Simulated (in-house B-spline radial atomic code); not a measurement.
# Binding energies in U⁴⁺

NIST's tabulated ground configuration is [Rn] 5f2; each binding energy is the energy of the ion with one electron taken from that subshell, relaxed, less that of the parent. Computed with a B-spline radial code for spherical atoms: Dirac-Hartree-Fock, average of configuration, Fermi nucleus of rms radius 5.8571 fm. Energies include first-order Breit, QED and recoil terms.

```
subshell  X-ray name  binding energy (eV)   -ε (eV)  relaxation (eV)
      1s           K               115639  116478.3            103.2
      2s          L1              21811.7   21974.7             61.2
   2p1/2          L2              20996.1   21164.8             67.0
   2p3/2          L3              17214.4   17333.4             60.9
      3s          M1               5605.2    5660.8             34.0
   3p1/2          M2               5236.9    5293.4             35.6
   3p3/2          M3                 4358    4401.5             32.2
   3d3/2          M4               3777.8    3821.7             36.0
   3d5/2          M5               3601.9    3642.1             34.9
      4s          N1               1496.7    1517.0             15.0
   4p3/2          N3               1099.1    1114.7             13.4
   4d3/2          N4                  833     847.8             13.7
   4d5/2          N5                790.5     804.2             13.2
      5s          O1                374.8     381.3              5.4
   5p1/2          O2                  308     314.0              5.1
   5p3/2          O3                253.8     258.5              4.3
   5d3/2          O4                152.5     156.2              3.7
   5d5/2          O5                144.3     147.7              3.5
      6s          P1                93.16     94.29             0.90
   6p1/2          P2                70.85     71.82             0.80
   6p3/2          P3                60.52     61.13             0.57
      5f           -                44.62     46.03             1.55
```

Relaxation = -ε minus the binding energy without Breit, QED and recoil terms.

Emission lines follow as differences of binding energies, with λ = 12398.42 eV·Å / E:

| line | holes | energy (eV) | wavelength (Å) |
| --- | --- | --- | --- |
| K-L3 | 1s → 2p3/2 | 98424.8 | 0.12597 |
| K-L2 | 1s → 2p1/2 | 94643.1 | 0.131 |
| K-M3 | 1s → 3p3/2 | 111281.2 | 0.11142 |
| L3-M5 | 2p3/2 → 3d5/2 | 13612.5 | 0.91081 |
| L2-M4 | 2p1/2 → 3d3/2 | 17218.3 | 0.72007 |
| L1-M3 | 2s → 3p3/2 | 17453.7 | 0.71036 |
| L3-M1 | 2p3/2 → 3s | 11609.2 | 1.068 |
| L2-N4 | 2p1/2 → 4d3/2 | 20163.1 | 0.61491 |

**Question.** What screening constant σ does Moseley's law, E = (3/4)·13.6057 eV·(Z - σ)², need for K-L3?

**Answer.** σ = -6.21.

Moseley's non-relativistic formula needs a falling, then negative, screening constant for heavy elements, because relativity binds the 1s electron more strongly than the formula allows.

**Question.** What does it cost to remove both a 2s and a 5f electron?

**Answer.** 21875 eV, which is 18.85 eV more than the two single binding energies together.

**Question.** What does it cost to remove both a 2p3/2 and a 3p1/2 electron?

**Answer.** 22594 eV, which is 142.6 eV more than the two single binding energies together.

**Question.** What does it cost to remove both a 2s and a 5p3/2 electron?

**Answer.** 22093 eV, which is 27.51 eV more than the two single binding energies together.

Cost: 38 timed runs behind this needed 1.3 to 2 s of wall time each (median 1.4 s), on one thread (processor not recorded).
